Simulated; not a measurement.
`C#C[SiH2][GeH3]` + `[SiH3]S` → `S[SiH2][SiH2][GeH3]` + `C#C`  (formal exchange of groups at the Si–C bond)

Calculated with an electronic-structure code (gas phase, PBE0-D4/def2-TZVP geometries, no zero-point term in ΔE). CBS: MP2 limit from def2 TZ/QZ plus the TZ coupled-cluster correction, frozen cores. This one scheme is used for every species. DFT in def2-TZVPP. B3LYP here is the variant with VWN-RPA as its local correlation; programs differ in this. For Ge outer-core shells are correlated without core-valence functions, which leaves a few kJ/mol of doubt a bond. Scalar relativity is left out up to krypton. Each species was taken in one conformer, which may not be the lowest.

`C#C[SiH2][GeH3]`:

Cartesian coordinates in Å:
```
C 0.808 -0.761 -2.498
C 0.532 -0.035 -1.575
Si 0.099 1.005 -0.143
Ge -0.580 -0.401 1.653
H 1.054 -1.397 -3.318
H 1.285 1.810 0.247
H -1.002 1.925 -0.529
H -1.801 -1.238 1.239
H 0.562 -1.352 2.044
H -0.959 0.445 2.880
```

`[SiH3]S`:

Cartesian coordinates in Å:
```
Si -0.228 -0.475 0.031
S 1.127 1.011 -0.692
H -0.020 -0.750 1.475
H 0.080 -1.688 -0.764
H -1.642 -0.075 -0.181
H 0.683 1.976 0.132
```

`S[SiH2][SiH2][GeH3]`:

Cartesian coordinates in Å:
```
S -1.357 1.842 1.589
Si 0.034 1.874 -0.043
Si 1.220 -0.137 -0.108
Ge -0.326 -1.934 -0.332
H -1.920 0.673 1.241
H -0.654 2.106 -1.344
H 0.908 3.040 0.245
H 1.992 -0.297 1.154
H 2.167 -0.161 -1.259
H -1.070 -1.829 -1.674
H -1.372 -1.877 0.796
H 0.378 -3.299 -0.265
```

`C#C`:

Cartesian coordinates in Å:
```
C 0.304 -0.233 -0.460
C -0.304 0.233 0.460
H 0.844 -0.648 -1.278
H -0.844 0.648 1.278
```

```csv
level,ΔE (kJ/mol),difference from CCSD(T)/CBS
PBE-D4,13.7,-10.9
r2SCAN-D4,24.6,0.0
PBE0-D4,16.3,-8.3
B3LYP-D4,25.4,0.8
ωB97X-V,25.5,0.9
ωB97M-V,28.7,4.1
B2PLYP,33.9,9.3
PBE,19.1,-5.5
r2SCAN,26.1,1.5
PBE0,21.4,-3.2
B3LYP,34.1,9.5
HF/def2-TZVPP,45.8,21.2
MP2/def2-TZVPP,33.2,8.6
SCS-MP2/def2-TZVPP,37.4,12.8
CCSD/def2-TZVPP,29.3,4.7
CCSD(T)/def2-TZVPP,27.1,2.5
HF/def2-QZVPP,46.5,21.9
MP2/def2-QZVPP,32.0,7.4
SCS-MP2/def2-QZVPP,36.2,11.6
HF/CBS(def2),46.7,22.1
MP2/CBS(def2),30.6,6.0
CCSD/CBS(def2),26.8,2.2
CCSD(T)/CBS,24.6,0
```

Largest T1 diagnostic among the species: 0.013.

In def2-TZVPP, CCSD(T) changes the Hartree–Fock value by −18.7 kJ/mol (the triples alone add −2.2 kJ/mol) and MP2 changes it by −12.6 kJ/mol. The D4 term adds −8.6 kJ/mol with B3LYP and −5.1 kJ/mol with PBE0; it sums over pairs of atoms, weighted by their polarisabilities, and B3LYP, whose exchange is more repulsive, gets the larger term.

CCSD(T)/CBS has its own doubt, a few kJ/mol and more with outer-core shells, so smaller differences from it don't rank the levels.

Wall-clock times of runs on species here (4 to 12 atoms): PBE-D4/def2-TZVPP single point (4 runs), 0.4 to 3.6 s each; B3LYP-D4/def2-TZVPP single point (4 runs), 0.45 to 7.5 s each; B97M-V/def2-TZVPP single point (3 runs), 0.85 to 7.5 s each; wB97M-V/def2-TZVPP single point (4 runs), 1.1 to 18 s each; MP2/def2-QZVPP single point (3 runs), 5.5 to 34 s each; CCSD(T)/def2-TZVPP single point (4 runs), 1.1 s to 4.2 min each. They ran on 2 to 4 threads of Arm Neoverse N1 or Arm Neoverse V2 (where recorded). Some hosts were shared, and the program was a development build.
